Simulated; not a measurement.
A nudged elastic band was laid between two geometries of Cl$_{4}$H$_{2}$STi (8 atoms, charge 0, multiplicity 1).

Computed with an electronic-structure code, RKS PBE-D4/def2-SVP.

```yaml
movable_images: 7
climbing_image: yes
spring: 5.0 eV/Å²
optimiser: quadratic models (default)
start_path: through a guess of the saddle point
force_threshold: 0.03 eV/Å
iteration_limit: 60
end_points: relaxed
```

Initial state:

```xyz
8
Properties=species:S:1:pos:R:3
Ti 0.039 0.046 0.086
Cl 0.526 0.293 2.222
Cl 2.050 0.009 -0.773
Cl -0.820 1.770 -0.984
Cl -0.692 -1.942 -0.528
S -2.592 0.216 1.275
H -3.314 -0.272 0.226
H -2.600 -0.994 1.903
```

Final state:

```xyz
8
Properties=species:S:1:pos:R:3
Ti -0.695 -0.021 -0.807
Cl -0.330 0.177 3.651
Cl 1.098 -0.521 0.309
Cl -0.646 1.992 -1.600
Cl -1.050 -1.523 -2.340
S -2.457 -0.022 0.654
H -2.226 -1.338 0.950
H -1.099 0.383 2.611
```

What changes between the two ends?

Bonds broken: Ti1–Cl2, S6–H8. Bonds formed: Cl2–H8. Cl4H2STi becomes Cl3HSTi + ClH.

Give the energies along the band, and the barrier.

It converged. The highest image is number 5 of 0 to 8, 0.88 eV above the first end and 0.17 eV above the last; the last end lies 0.71 eV above the first. The profile has 2 maxima (images 2, 5) with wells between them (image 3): this band takes more than one step, which may be the mechanism or a detour left from its start path. A structure lower than the last end lies on the path between it and the top, so the climb from that side starts below the end, which may itself be a saddle point or a shallow side well. A vibrational analysis at the climbing image gives one clearly imaginary mode, 213i cm⁻¹: a first-order saddle point. The orbitals stay closed-shell, which can raise the energy where a bond breaks towards radicals; this wasn't checked here.

```tsv
image	path coordinate (Å)	energy (eV)	Ti1–Cl2 (Å)	S6–H8 (Å)	Cl2–H8 (Å)
0	0.00	0.00	2.20	1.36	3.40
1	1.47	0.05	2.21	1.36	2.91
2	2.95	0.10	2.19	1.36	3.21
3	4.42	0.07	2.22	1.36	2.88
4	5.89	0.31	2.26	1.37	2.61
5	7.36	0.88	2.70	1.77	1.47
6	8.37	0.70	3.57	2.30	1.32
7	9.38	0.70	4.23	2.40	1.31
8	10.38	0.71	4.48	2.42	1.31
```

What is the geometry of the highest image?


```xyz
8
Properties=species:S:1:pos:R:3
Ti -0.548 0.070 -0.212
Cl -0.273 1.044 2.291
Cl 1.237 -1.117 0.182
Cl -0.166 2.085 -0.936
Cl -1.272 -0.915 -2.026
S -2.636 -0.486 0.979
H -2.258 -1.798 1.039
H -1.490 0.245 2.110
```

The run took 5.1 min on 4 threads of AMD EPYC 7B13 (Zen 3), on a shared host, peak memory 0.27 GiB.
